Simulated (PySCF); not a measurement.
Job file and geometry (Å, from PBE0-D3(BJ)/def2-SVP) of an NMR shielding run on `BP[SiH2]CCC`, C3H12BPSi, GIAO PBE0/pcSseg-1 NMR shielding, non-relativistic, gas phase in PySCF 2.14.0, density-fitted response routines; density fitting, a coarse starting grid and PySCF grid level 2 are the driver's defaults:

```
$ OMP_NUM_THREADS=1 python probes_run.py task.json out

{"job": {"kind": "nmr", "xc": "PBE0", "basis": "pcSseg-1"}, "charge": 0, "multiplicity": 1}
B      3.838733    -0.148843     1.067811
P      2.372097     0.953390     1.295012
Si     0.590726    -0.046045     0.361722
C     -0.929425     1.030604     0.665244
C     -2.200168     0.606803    -0.073569
C     -2.698960    -0.780549     0.300794
H      3.712833    -1.326990     1.302537
H      4.923053     0.319780     0.822992
H      2.602482     2.118546     0.515884
H      0.765348    -0.271919    -1.108434
H      0.523586    -1.373150     1.044250
H     -1.100632     1.059715     1.756128
H     -0.650762     2.060252     0.379558
H     -2.994473     1.345606     0.128945
H     -2.022403     0.652289    -1.162406
H     -1.963742    -1.562920     0.049929
H     -3.631607    -1.027731    -0.228334
H     -2.898051    -0.854984     1.382148
```

Q: What does the program print?

A: 
```
coarse grid: 15032 points
cycle   1  E = -776.6691641281  dE =  1.027e-01  |g| = 3.726e-01  |ddm| = 3.550e+00
cycle   2  E = -776.6602582047  dE =  8.906e-03  |g| = 4.218e-01  |ddm| = 7.421e-01
cycle   3  E = -776.7089102133  dE = -4.865e-02  |g| = 3.569e-02  |ddm| = 4.085e-01
cycle   4  E = -776.7091878374  dE = -2.776e-04  |g| = 1.772e-02  |ddm| = 6.075e-02
cycle   5  E = -776.7092725145  dE = -8.468e-05  |g| = 3.043e-03  |ddm| = 2.296e-02
cycle   6  E = -776.7092746215  dE = -2.107e-06  |g| = 8.516e-04  |ddm| = 3.814e-03
final grid: 133152 points
cycle   7  E = -776.7445681939  dE = -3.107e-05  |g| = 7.567e-03  |ddm| = 2.391e-02
cycle   8  E = -776.7445601642  dE =  8.030e-06  |g| = 9.300e-03  |ddm| = 1.471e-02
cycle   9  E = -776.7445836844  dE = -2.352e-05  |g| = 4.882e-04  |ddm| = 8.639e-03
cycle  10  E = -776.7445837456  dE = -6.123e-08  |g| = 1.670e-04  |ddm| = 7.818e-04
cycle  11  E = -776.7445837529  dE = -7.300e-09  |g| = 4.078e-05  |ddm| = 1.944e-04
cycle  12  E = -776.7445837534  dE = -4.454e-10  |g| = 9.790e-06  |ddm| = 5.097e-05
converged SCF energy = -776.7445837534

GIAO shielding tensors (ppm)
atom      isotropic    diamagn.    paramagn.     s11        s22        s33       span
  0 B       17.558     195.444    -177.885    -86.769     -2.225    141.669    228.438
  1 P      451.891     971.041    -519.150    285.575    485.056    585.043    299.468
  2 Si     392.372     882.100    -489.728    355.515    385.176    436.425     80.910
  3 C      168.079     255.210     -87.132    155.298    157.809    191.130     35.832
  4 C      162.657     245.394     -82.737    156.182    161.429    170.362     14.180
  5 C      167.629     247.451     -79.822    157.079    163.208    182.601     25.522
  6 H       23.135      28.507      -5.371     14.196     26.376     28.834     14.638
  7 H       22.944      27.450      -4.507     14.884     26.258     27.688     12.804
  8 H       27.722      31.174      -3.451     22.875     26.445     33.846     10.971
  9 H       26.784      31.226      -4.442     22.518     26.582     31.254      8.737
 10 H       26.468      31.231      -4.762     22.402     26.318     30.685      8.283
 11 H       30.357      32.258      -1.900     26.008     29.814     35.250      9.242
 12 H       30.315      32.851      -2.536     24.377     30.247     36.320     11.943
 13 H       29.499      28.822       0.677     23.726     28.305     36.466     12.740
 14 H       29.945      31.181      -1.236     25.452     28.870     35.512     10.061
 15 H       30.271      30.986      -0.716     25.445     30.280     35.087      9.642
 16 H       30.082      27.361       2.721     25.596     27.118     37.531     11.935
 17 H       30.419      29.174       1.245     26.722     28.337     36.198      9.475
```

Size and cost of the density-fitted run: 176 basis functions, 25 s wall time on 1 thread of an Arm Neoverse V1, shared host; peak memory 0.84 GiB.
